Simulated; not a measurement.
Input:

Input:
```yaml
crystal:
  periodic: [false, false, false]
  atoms:
    - {symbol: K, position_ang: [-0.00000000, -0.00000000, -0.65261744]}
    - {symbol: O, position_ang: [0.00000000, 0.00000000, 1.54996642]}
basis:
  gaussian:
    orbitals: def2-TZVP
magnetization: {spin_polarized: true, initial_magnetization: 1}
correlation: {method: mp2, electrons: outside_noble_gas}
relax: {f_tol: 0.003, max_steps: 100}
```

Question: Which total energy does the run end on?

Answer: -674.20681 Eh (MP2/def2-TZVP). The basis has 64 functions.
